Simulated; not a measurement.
Ir3+, 74 electrons, occupied as [Xe] 4f14 5d6 (the NIST ground configuration). All-electron calculation, scalar-relativistic Kohn-Sham, exchange-only LDA, spin-polarised, spherical densities, point nucleus; open shells are filled with parallel spins first (spin-orbit coupling, left out, can overturn this in heavy ions). Program: a radial shooting solver on a logarithmic mesh with Libxc functionals.

Normalised radial functions P(r) = r R(r), r in bohr:

| r | 5p up | 6s up | 6s down |
|---|---|---|---|
| 0.00102 | 0.0022 | 0.0304 | 0.0291 |
| 0.001597 | 0.0046 | 0.0418 | 0.0400 |
| 0.00248 | 0.0095 | 0.0554 | 0.0530 |
| 0.003882 | 0.0198 | 0.0700 | 0.0670 |
| 0.006075 | 0.0403 | 0.0808 | 0.0772 |
| 0.009509 | 0.0790 | 0.0778 | 0.0744 |
| 0.01488 | 0.1436 | 0.0466 | 0.0445 |
| 0.02311 | 0.2272 | -0.0211 | -0.0202 |
| 0.03617 | 0.2825 | -0.1045 | -0.0999 |
| 0.05661 | 0.1866 | -0.1149 | -0.1098 |
| 0.08861 | -0.1405 | 0.0329 | 0.0315 |
| 0.1387 | -0.3988 | 0.1815 | 0.1734 |
| 0.2171 | -0.0045 | -0.0165 | -0.0159 |
| 0.3371 | 0.5783 | -0.2598 | -0.2482 |
| 0.5276 | 0.0438 | 0.1062 | 0.1024 |
| 0.8257 | -0.9752 | 0.3948 | 0.3753 |
| 1.292 | -0.9267 | -0.1996 | -0.1962 |
| 2.023 | -0.3064 | -0.7652 | -0.7431 |
| 3.141 | -0.0333 | -0.5086 | -0.5279 |
| 4.916 | -0.0007 | -0.0969 | -0.1170 |
| 7.694 | 0.0000 | -0.0036 | -0.0055 |

5p up: eigenvalue -85.814 eV, 3 radial nodes at r = 0.0752, 0.218, 0.537 bohr, <r> = 1.13 bohr, 90 % of the charge inside 1.64 bohr. 6s up (empty): eigenvalue -31.658 eV, 5 radial nodes at r = 0.0206, 0.0824, 0.213, 0.484, 1.16 bohr, <r> = 2.37 bohr, 90 % of the charge inside 3.38 bohr. 6s down (empty): eigenvalue -28.972 eV, 5 radial nodes at r = 0.0206, 0.0824, 0.213, 0.484, 1.15 bohr, <r> = 2.44 bohr, 90 % of the charge inside 3.50 bohr.

Time and hardware: the run behind this took 0.42 s on one thread (processor not recorded).
